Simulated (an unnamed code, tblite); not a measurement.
Spin states of [Cu(CN)4]- (CuC4N4⁻), formally d⁸, each relaxed with r2SCAN-D4/def2-SVPD in the unnamed code. Electronic energies in the gas phase.

The xTB rows come from tblite. HSE06 is defined as in plane-wave codes, on full-range PBE exchange.

Singlet geometry (D4h within 0.1 Å):

```
atom    x (Å)    y (Å)    z (Å)
 Cu1  -0.0001  -0.0002   0.0000
  C2  -0.9133  -0.6385   1.5137
  N3  -1.4792  -1.0341   2.4543
  C4   0.3140   1.6317   0.8778
  N5   0.5090   2.6458   1.4211
  C6   0.9144   0.6379  -1.5130
  N7   1.4836   1.0334  -2.4517
  C8  -0.3154  -1.6316  -0.8786
  N9  -0.5130  -2.6443  -1.4236
```

Triplet geometry (C2v within 0.1 Å):

```xyz
9

Cu    0.0165   -0.0629   -0.3880
C    -0.9980    1.3530   -1.2212
N    -1.6019    2.1893   -1.7775
C    -1.2677   -0.6788    0.9449
N    -2.0619   -1.0724    1.7088
C     1.0782   -1.6552   -0.6448
N     1.7151   -2.6158   -0.8568
C     1.1933    0.9589    0.7851
N     1.9263    1.5839    1.4496
```

Run but left out: HF/STO-3G (singlet: restricted singlet, unstable in another Hartree–Fock run and untested here).

Only these spin states were relaxed.

| level | triplet − singlet (kcal/mol) | lowest of these |
| --- | --- | --- |
| GFN1-xTB | 38.9 | singlet |
| GFN2-xTB | 56.2 | singlet |
| PBE-D4/def2-TZVPD | 45.2 | singlet |
| BLYP-D4/def2-TZVPD | 42.6 | singlet |

Q: Estimate the rows for r2SCAN-D4/def2-TZVPD, PBE0-D4/def2-TZVPD, HSE06-D4/def2-TZVPD.

A: 
```json
{"level": "r2SCAN-D4/def2-TZVPD", "triplet − singlet (kcal/mol)": "43.6", "lowest of these": "singlet"}
{"level": "PBE0-D4/def2-TZVPD", "triplet − singlet (kcal/mol)": "48.0", "lowest of these": "singlet"}
{"level": "HSE06-D4/def2-TZVPD", "triplet − singlet (kcal/mol)": "47.8", "lowest of these": "singlet"}
```

The xTB methods have no spin-polarisation term.

Q: How do the metal–ligand distances follow the spin state?

A: 
```csv
state,donor atoms,mean metal–ligand distance (Å),range (Å),Mulliken spin on the metal (PBE0)
singlet,4,1.880,1.88–1.88,0
triplet,4,1.941,1.93–1.95,0.86
```

⟨S²⟩ at PBE0-D4/def2-TZVPD: singlet 0.00 (pure 0.00), triplet 2.01 (pure 2.00).

Cost: timed runs behind this (inputs of 9 atoms), wall time on Intel Xeon 6975P-C. Among them: BLYP-D4/def2-TZVPD single point in the unnamed code (2 runs), 3.8 to 6 s each on 4 threads; r2SCAN-D4/def2-TZVPD single point in the unnamed code (2 runs), 4.8 to 12 s each on 4 threads; r2SCAN-D4/def2-SVPD relaxation in the unnamed code (2 runs), 8 to 98 s each on 4 threads. Each time covers all that its run computed. The hosts were shared with other jobs. The unnamed code was a development build.
